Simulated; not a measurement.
Computed with an electronic-structure code on PBE0-D4/def2-TZVP structures; ΔE is electronic, products minus reactants. CCSD(T)/CBS is the MP2 limit (def2-TZVPP, def2-QZVPP) plus CCSD(T) − MP2 in def2-TZVPP, frozen cores. This one scheme is used for every species. Functionals use def2-TZVPP. B3LYP here is the variant with VWN-RPA as its local correlation; programs differ in this. def2 core potentials past Kr. For Mo outer-core shells are correlated without core-valence functions, which leaves a few kJ/mol of doubt a bond. One conformer a species, not always the lowest.

`C[O][Mo]([F])([F])([F])([Cl])[O]C` + H–F → `C[O][Mo]([F])([F])([F])([F])[O]C` + HCl  (ligand exchange at a Mo–Cl bond)

Q: Is it downhill or uphill in electronic energy at CCSD(T)/CBS, and by how much? (An estimate is asked.)

A: the program gave: Downhill: ΔE = -5.2 kJ/mol.

Q: What do these levels give: BLYP-D4, r2SCAN-D4, B97M-V, B3LYP-D4, BHLYP-D4, PBE-QIDH, r2SCAN, BHLYP, CCSD(T)/def2-SVP, CCSD/def2-TZVPP, MP2/def2-QZVPP, SCS-MP2/def2-QZVPP? (Best estimate.)

A: The calculation gave: BLYP-D4 -19.9, r2SCAN-D4 -20.8, B97M-V -24.1, B3LYP-D4 -19.7, BHLYP-D4 -21.2, PBE-QIDH -8.9, r2SCAN -22.2, BHLYP -30.1, CCSD(T)/def2-SVP -26.9, CCSD/def2-TZVPP -20.3, MP2/def2-QZVPP 10.6, SCS-MP2/def2-QZVPP -1.8 kJ/mol.

Largest T1 diagnostic among the species: 0.024, so the coupled-cluster value is less sure than usual.

At CCSD(T), def2-SVP lies −21.7 kJ/mol from the extrapolated value and def2-TZVPP −7.7 kJ/mol. In def2-TZVPP, CCSD(T) changes the Hartree–Fock value by +27.9 kJ/mol (the triples alone add +7.4 kJ/mol) and MP2 changes it by +46.8 kJ/mol.

Wall-clock times of runs on species here (2 to 15 atoms): CCSD(T)/def2-QZVPP single point (2 runs), 0.75 to 0.95 s each on 2 threads; PBE0-D4/def2-TZVP vibrational analysis (4 runs), 1.2 s to 3.4 min each on 2 to 4 threads, plus one NVIDIA H100 GPU for 2 of the runs. The processor was AMD EPYC 7R13 (where recorded). Some hosts and some GPUs were shared, and the program was a development build.
